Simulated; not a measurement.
Spin states of [C3H9OSi]+, started from a rough xTB geometry. Each multiplicity (1, 3) was relaxed separately from this start (or a copy with other small noise):

```xyz
14

C      2.2680    -0.8104     0.0459
C      1.1514    -0.2322    -0.8354
O      0.3295     0.6379     0.0218
Si    -1.0461     1.0410     0.6307
C     -2.6932     0.2898     0.2438
H      2.9569    -1.3680    -0.5453
H      1.8698    -1.4502     0.8029
H      2.8184    -0.0188     0.5307
H      1.5805     0.3880    -1.6061
H      0.5331    -1.0302    -1.2542
H     -0.6353     2.1957     1.4753
H     -2.5903    -0.7899     0.1136
H     -3.4411     0.4705     1.0298
H     -3.1017     0.6768    -0.6536
```

Charge 1. Energies are electronic, without zero-point terms. Only these multiplicities were tried. The multiplicity alone is fixed; the spatial state is the one that the search reached.

**Question.** Give the order of the spin states from PBE0/def2-TZVP (unrestricted).

**Answer.** Singlet < triplet. The singlet lies lowest; the triplet follows 72.5 kcal/mol above it.

```json
[
 {"state": "singlet", "ΔE (kcal/mol)": "0.0", "<S²>": "0.00", "point group": "C1", "bonding": "same bonds", "Hessian": "minimum"},
 {"state": "triplet", "ΔE (kcal/mol)": "72.5", "<S²>": "2.01", "point group": "C1", "bonding": "same bonds", "Hessian": "minimum"}
]
```

- singlet: Distances (Å): C1–C2 1.501, C1–H6 1.092, C1–H7 1.091, C1–H8 1.090, C2–O3 1.458, C2–H9 1.090, C2–H10 1.092, O3–Si4 1.560 (the first ones only); angles (°): C2–C1–H6 108.6, C2–C1–H7 111.7, C2–C1–H8 111.1, H6–C1–H7 107.9, H6–C1–H8 108.2, H7–C1–H8 109.2, C1–C2–O3 109.5, C1–C2–H9 112.0 (the first ones only).
- triplet: Distances (Å): C1–C2 1.513, C1–H6 1.091, C1–H7 1.090, C1–H8 1.092, C2–O3 1.384, C2–H9 1.096, C2–H10 1.120, O3–Si4 1.724 (the first ones only); angles (°): C2–C1–H6 108.4, C2–C1–H7 111.7, C2–C1–H8 109.3, H6–C1–H7 109.0, H6–C1–H8 109.1, H7–C1–H8 109.3, C1–C2–O3 112.3, C1–C2–H9 115.5 (the first ones only).
